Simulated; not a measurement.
HFSi, SMILES `F[SiH]` (charge 0, multiplicity 1).

Cartesian coordinates (Å):
SMILES: F[SiH]
```xyz
3

F      1.2060    -0.2945     0.0000
Si    -0.0645     0.6981     0.0000
H     -1.1415    -0.4036     0.0000
```
Charge 0, multiplicity 1.

Task: Give the natural occupations of the active orbitals, the CASSCF energy and the corrected energy for the program with frozen-core SC-NEVPT2@CASSCF(2e,2o)/cc-pVTZ // PBE0-D3(BJ)/def2-TZVP.

Result: 
The natural occupations is 1.91, 0.09 and the CASSCF energy comes out as -389.0275 Ha. The corrected energy is -389.3599 Ha.
